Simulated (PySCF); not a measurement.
**Spin states and ions at one geometry of Tl(CCH)3**

PySCF 2.14.0, RKS PBE, Tl def2-SVP with ECP60, C def2-SVP, H def2-SVP; non-relativistic Hamiltonian with scalar-relativistic core potentials where named; density fitting; no spin-orbit coupling; singlets restricted, open shells unrestricted. The geometry is relaxed for charge 0, singlet, vacuum:

```xyz
10

Tl    0.7337    0.0000    0.0000
C    -0.3226    0.0000    1.8513
C    -0.9192    0.0000    2.9265
H    -1.4406    0.0000    3.8759
C    -0.3226    0.0000   -1.8513
C    -0.9192    0.0000   -2.9265
H    -1.4406    0.0000   -3.8759
C     2.8660    0.0000    0.0000
C     4.0957    0.0000    0.0000
H     5.1788    0.0000    0.0000
```

Energies count from the relaxed state; an electron taken off or put on is at rest in vacuum. Charges and spins are Mulliken's.

| state | energy (eV) | spin squared | charge on Tl1 (e) | spin on Tl1 (e) | dipole about the centre of mass (D) |
| --- | --- | --- | --- | --- | --- |
| charge 0, singlet, vacuum | 0.00 | 0.00 | 0.29 | 0.00 | 0.01 |
| charge 0, triplet, vacuum | 4.05 | 2.00 | 0.00 | 0.67 | 0.06 |
| charge +1, doublet, vacuum | 9.24 | 0.75 | 0.47 | -0.02 | 0.10 |

Question: What does the state charge -1, doublet, vacuum give?

Answer: energy (eV) -0.65, spin squared 0.75, charge on Tl1 (e) -0.23, spin on Tl1 (e) 0.74, dipole about the centre of mass (D) 0.01.

With an electron taken off (doublet) the charges change, summed by element, by Tl +0.18 e, C +0.60 e, H +0.22 e. The vertical ionisation energy is 9.24 eV, against −ε(HOMO) = 6.81 eV of the relaxed state. The level lies 2.4 eV too high, as is usual for semilocal functionals and global hybrids, which keep a self-interaction error.

With an electron put on (doublet) the charges change, summed by element, by Tl -0.52 e, C -0.27 e, H -0.21 e. The vertical electron affinity is 0.65 eV, against −ε(LUMO) = 2.87 eV of the relaxed state. The basis has no diffuse functions, which an added electron needs. The added electron's level lies above zero.

Open shells may have lower solutions than those found. Hard to converge, so the more doubtful: charge 0, triplet, vacuum; charge +1, doublet, vacuum.

Time and hardware: 5 timed runs behind this (inputs of 10 atoms) took 5.3 to 84 s of wall time each (median 73 s), on 2 threads of Arm Neoverse V2. The hosts were shared, so the times are rough.
